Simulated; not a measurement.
Z-matrix (Å, degrees):
```
C
N 1 1.2746
H 2 1.0210 1 111.85
N 1 1.3839 2 126.00 3 -2.43
H 4 1.0062 1 118.23 2 161.34
H 4 1.0069 5 114.86 1 146.17
C 1 1.5045 2 119.81 3 -179.66
H 7 1.0857 1 109.28 2 0.09
H 7 1.0923 8 109.41 1 -121.21
H 7 1.0933 8 109.11 9 -117.61
```
Charge +1, spin multiplicity 2.

The numbers are results of frozen-core CCSD(T)/cc-pVTZ // B3LYP-D3(BJ)/def2-TZVP, not measurements. The geometry is that of the parent before the electron was removed.

| Property | Value |
|---|---|
| HF energy | -187.90168 Ha |
| MP2 correlation energy | -0.68978 Ha |

Q: Estimate the CCSD correlation energy, the (T) correction, the total energy and the T1 diagnostic.

A: 
```
Quantity                        Result
-----------------------  -------------
CCSD correlation energy    -0.73498 Ha
(T) correction             -0.03091 Ha
CCSD(T) total energy     -188.66757 Ha
T1 diagnostic                    0.026
```
